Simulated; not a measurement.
Diphenyliodonium bromide (C₁₂H₁₀BrI) was relaxed with PBE-D4 (def2-SVP) in these states: charge -1 doublet, neutral singlet. The geometries follow in no particular order.

In the def2 sets I takes a core potential; there is no spin–orbit coupling.

A:

```xyz
24

Br    0.3474    2.1598   -1.0953
C    -4.6968    1.2451    0.9558
C    -4.0112    0.4297    1.8676
C    -2.6993    0.0017    1.5840
C    -2.1238    0.4056    0.3779
I    -0.1707   -0.6006   -0.0473
C     2.0434   -0.7114   -0.3901
C     2.6869   -1.5391    0.5317
C     4.0482   -1.8325    0.3188
C     4.7191   -1.2909   -0.7872
C     4.0395   -0.4529   -1.6879
C     2.6815   -0.1458   -1.4898
C    -2.7722    1.2237   -0.5445
C    -4.0815    1.6386   -0.2452
H    -5.7180    1.5857    1.1853
H    -4.4837    0.1325    2.8167
H    -2.1532   -0.6348    2.2985
H     2.1552   -1.9589    1.4009
H     4.5807   -2.4772    1.0352
H     5.7849   -1.5154   -0.9453
H     4.5661   -0.0294   -2.5571
H     2.1363    0.5361   -2.1610
H    -2.2571    1.5535   -1.4594
H    -4.6214    2.2766   -0.9620
```

B:

```xyz
24

Br   -1.677   -0.926   -2.569
C    -4.153    2.286    1.865
C    -3.025    2.411    2.694
C    -1.803    1.826    2.312
C    -1.729    1.123    1.103
I     0.295    0.151    0.465
C     2.043   -0.959   -0.608
C     3.296   -1.031    0.013
C     4.351   -1.700   -0.638
C     4.139   -2.285   -1.899
C     2.873   -2.200   -2.506
C     1.814   -1.534   -1.860
C    -2.838    0.989    0.265
C    -4.057    1.577    0.654
H    -5.110    2.744    2.165
H    -3.095    2.968    3.645
H    -0.916    1.923    2.962
H     3.461   -0.572    1.003
H     5.342   -1.765   -0.157
H     4.964   -2.808   -2.408
H     2.705   -2.658   -3.495
H     0.805   -1.462   -2.322
H    -2.743    0.425   -0.688
H    -4.941    1.478    0.002
```

Question: Judge from the bond lengths which geometry belongs to which state (an estimate).

Answer: A is the neutral singlet (Br1–I6 2.998 Å, C5–I6 2.238 Å, I6–C7 2.243 Å); B is the charge -1 doublet (Br1–I6 3.775 Å, C5–I6 2.333 Å, I6–C7 2.333 Å).

The charge -1 doublet has come apart into loosely held pieces.

Of two timed runs behind this (PBE-D4/def2-SVP relaxation; inputs of 24 atoms), the shorter needed 48 s of wall time and the longer 2.1 min, on 4 threads of Arm Neoverse V1. Launch command: `dft run in.yaml --threads 4 --pin off --events-out ev --progress --plain --max-ram 6963MiB`. The hosts were shared, so the times are rough. The program was a development build.
